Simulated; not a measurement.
The mendelevium ion Md2+, 99 electrons, occupied as [Rn] 5f13.

Calculated with a radial shooting solver on a logarithmic mesh with Libxc functionals: scalar-relativistic Kohn-Sham, exchange-only LDA, spin-polarised, spherical densities, point nucleus; open shells are filled with parallel spins first (spin-orbit coupling, left out, can overturn this in heavy ions).

Energy parts (hartree):
part                   energy
total             -35625.1900
kinetic            44050.7701
electron-nucleus  -92168.9511
Hartree            13026.2211
exchange            -533.2302

Orbitals (lengths in bohr, moments of r in powers of bohr; <r^-3> diverges for s and p1/2):
orbital  occ.  eigenvalue (hartree)  <r^-3>
1s down     1             -5387.365       -
1s up       1             -5387.365       -
2s up       1             -1045.633       -
2s down     1             -1045.632       -
2p up       3             -834.2923   71520
2p down     3             -834.2920   71520
3s up       1             -271.8513       -
3s down     1             -271.8459       -
3p up       3             -214.5061   18010
3p down     3             -214.5004   18010
3d up       5             -172.3021    1816
3d down     5             -172.2974    1816
4s up       1             -73.12415       -
4s down     1             -73.12009       -
4p up       3             -54.50035    4973
4p down     3             -54.49656    4973
4d up       5             -38.43166   465.2
4d down     5             -38.42745   465.2
4f up       7             -22.27204   107.6
4f down     7             -22.26626   107.6
5s up       1             -17.23779       -
5s down     1             -17.22055       -
5p up       3             -11.23454    1303
5p down     3             -11.21328    1304
5d up       5              -5.70185   102.4
5d down     5              -5.67792   102.5
6s up       1              -2.79785       -
6s down     1              -2.77707       -
6p up       3              -1.44137   187.9
6p down     3              -1.42676   186.2
5f up       7              -0.70821   12.28
5f down     6              -0.68568   12.21

The highest occupied level is 5f down at -18.658 eV. Summed over all electrons, <r^2> = 52.26 bohr^2, which gives a Langevin (diamagnetic) susceptibility term of -41.4 x 10^-6 cm^3/mol. The density falls to 0.001 e/bohr^3 at r = 3.48 bohr. Spin moment in Bohr magnetons: 1.

Run time: the run behind this took 0.38 s of wall time on one thread (processor not recorded).
